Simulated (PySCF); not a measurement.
trans-Si(SMe2)2Cl4, C₄H₁₂Cl₄S₂Si.
SMILES: `CS(C)->[Si](Cl)(Cl)(Cl)(Cl)<-S(C)C`

The closed-shell ground state was solved at several levels (PySCF, density fitting, gas phase, non-relativistic). Geometry: PBE0-D3(BJ)/def2-SVP; no solvent, vibrations or thermal averaging.

```
            level  basis functions  total energy (Eh)  HOMO (eV)  LUMO (eV)  gap (eV)  dipole (D)
wB97X-D/def2-SVPD              362         -3085.4483      -9.17       0.40      9.57        0.03
    PBE0/pcSseg-1              296         -3085.1523      -7.40      -1.21      6.19        0.04
```

Task: What might wB97X-D/pcSseg-1 (296 basis functions) give for the same quantities?

Result: Total energy -3086.2822 Eh, HOMO -9.30 eV, LUMO 0.47 eV, gap 9.77 eV, dipole 0.04 D.

Task: Over all these levels, which gives the widest orbital gap and which the narrowest?

Result: wB97X-D/pcSseg-1 (range-separated hybrid) has the widest, 9.77 eV, and PBE0/pcSseg-1 (global hybrid, 25 % exact exchange) the narrowest, 6.19 eV. The two share the basis. From the narrowest to the widest the HOMO moves by -1.90 eV and the LUMO by +1.68 eV.

Task: How far do the dipole and the HOMO energy spread over the levels?

Result: The dipole runs from 0.03 to 0.04 D (mean 0.04 D) and the HOMO from -9.30 to -7.40 eV.

The pairwise dispersion term of wB97X-D wasn't added to the energies; at a given geometry it leaves orbitals and properties as they are.

Wall time of the runs with 23 atoms in the input: PBE0/pcSseg-1 NMR shielding, 57 s; wB97X-D/pcSseg-1 NMR shielding, 60 s; TDDFT wB97X-D/def2-SVPD, 97 s. They ran on 2 threads of Intel Xeon 6975P-C. This isn't a like-for-like benchmark. The hosts were shared with other jobs.
